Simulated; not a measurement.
A set of 12 reactions (substitution), with CCSD(T)/CBS values in kJ/mol:

```
                                                                    reaction     ΔE
                               `CC(C)C(C)C(C)C` + H₂S → `CC(C)C(C)S` + `CCC`   -1.4
                               `N=C(F)CO` + `O[SiH3]` → `OCO[SiH3]` + `N=CF`   47.1
`C[CH2][GeH]([SiH3])[Cl]` + `OC(F)(F)F` → `CCOC(F)(F)F` + `[SiH3][GeH2][Cl]`   64.1
                                   `OC[CH2][SnH3]` + NH₃ → `NCCO` + `[SnH4]`   56.0
                               `CC(C)(F)C=O` + `N#CO` → `N#COC=O` + `CC(C)F`   -2.2
             `C=C[SiH2]O[SiH2]F` + `CC(O)F` → `C=COC(C)F` + `F[SiH2]O[SiH3]`   63.9
                                          `C=C(C)BC` + HI → `C=C(I)BC` + CH₄  -11.6
                      `O=CC(F)[SiH2]Cl` + H₂Te → `O=CC(F)[TeH]` + `[SiH3]Cl`   19.2
                      `C=C[CH2][AlH][Cl]` + HCl → `Cl[CH2][AlH][Cl]` + `C=C`   34.2
                                 `C=N/C(O)=N\C` + NH₃ → `C/N=C(\N)O` + `C=N`   -6.7
                            `O=C(O)O[SiH3]` + CH₃SH → `CSC(=O)O` + `O[SiH3]`    8.4
                                   `N#CCC1CO1` + `C=N` → `C=NC#N` + `CC1CO1`   30.8
```

Isolated molecules relaxed with PBE0-D4/def2-TZVP; ΔE leaves out vibrations. CCSD(T)/CBS adds triple-zeta CCSD(T) − MP2 to the extrapolated MP2 energy (def2 sets, frozen cores). This one scheme is used for every species. Double bonds are as drawn, so ΔE can hold a change between cis and trans. Functionals use def2-TZVPP. def2 core potentials past Kr. For Ge, I, Sn, Te outer-core shells are correlated without core-valence functions, which leaves a few kJ/mol of doubt a bond. Scalar relativity is left out up to krypton. One conformer a species, not always the lowest. Close contacts that the SMILES don't draw, and that count in the energies: Al···Cl 2.46 Å in `Cl[CH2][AlH][Cl]`.

Q: Give the mean, mean absolute and largest difference (level minus CCSD(T)/CBS, kJ/mol) for: PBE-D4, PBE0-D4, ωB97M-V, B2PLYP, PBE, r2SCAN, PBE0, MP2/def2-TZVPP, CCSD(T)/def2-TZVPP, HF/def2-QZVPP, MP2/def2-QZVPP, HF/CBS(def2), MP2/CBS(def2), CCSD/CBS(def2). (An estimate is asked.)

A: Computed: 
```
             level  mean  mean absolute  largest
            PBE-D4  -5.4            6.7    -19.6
           PBE0-D4  -1.9            5.7    -12.6
           ωB97M-V  -0.7            5.1    -12.2
            B2PLYP  -5.0            6.1    -10.6
               PBE  -7.3            8.4    -20.6
            r2SCAN  -5.0            6.7    -17.9
              PBE0  -3.7            7.4    -14.3
    MP2/def2-TZVPP   0.8            3.1     10.6
CCSD(T)/def2-TZVPP   0.1            3.4     -7.3
     HF/def2-QZVPP  -4.9           15.3     29.0
    MP2/def2-QZVPP   0.6            4.0      9.5
      HF/CBS(def2)  -5.0           15.4     29.0
     MP2/CBS(def2)   0.6            5.0     10.1
    CCSD/CBS(def2)   0.5            2.5      4.8
```

The largest T1 diagnostic in the set is 0.017, for `N#COC=O` (customary mark 0.02).

CCSD(T)/CBS is a level of theory with its own doubt, and the functionals carry their triple-zeta basis error, so these figures describe this set and don't rank the functionals.

Wall times of runs on species here (2 to 26 atoms): PBE-D4/def2-TZVPP single point (45 runs), 0.2 to 11 s each on 2 to 6 threads, plus one NVIDIA H100 GPU for 4 of the runs; B97M-V/def2-TZVPP single point (42 runs), 0.55 to 25 s each on 2 to 6 threads, plus one NVIDIA H100 GPU for 4 of the runs; wB97M-V/def2-TZVPP single point (45 runs), 0.7 to 36 s each on 2 to 6 threads, plus one NVIDIA H100 GPU for 4 of the runs; MP2/def2-QZVPP single point (30 runs), 4.3 to 53 s each on 2 to 6 threads, plus one NVIDIA H100 GPU for 4 of the runs; PBE0-D4/def2-TZVP relaxation (45 runs), 0.6 to 91 s each on 2 to 6 threads, plus one NVIDIA H100 GPU for 5 of the runs; PBE0-D4/def2-TZVP vibrational analysis (39 runs), 1.5 s to 4.9 min each on 2 to 4 threads, plus one NVIDIA H100 GPU for 2 of the runs. They ran on various AMD EPYC, Arm Neoverse and Intel Xeon processors (where recorded). Some hosts and some GPUs were shared, so the times are rough. The program was a development build.
